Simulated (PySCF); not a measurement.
# Fine-structure interval of At by level of theory

At [Xe] 4f14 5d10 6s2 6p5 [6p1/2^2 6p3/2^3, M_J = 3/2] → At [Xe] 4f14 5d10 6s2 6p5 [6p1/2^1 6p3/2^4, M_J = 1/2], as a difference of total energies. Calculation: PySCF 2.14, in x2c-TZVPPall-2c; the two-component X2C-1e Hamiltonian. Correlated levels: [Kr] 4d10 4f14 frozen; the 24 highest virtual spinors dropped. "Screened" scales the spin-orbit matrix elements by Boettger's factors to mimic the two-electron term; Breit and QED terms are absent.

```csv
method,fine-structure interval (cm⁻¹)
GHF (screened spin-orbit),23239
GMP2 (screened spin-orbit),23082
GHF (bare spin-orbit),23866
```
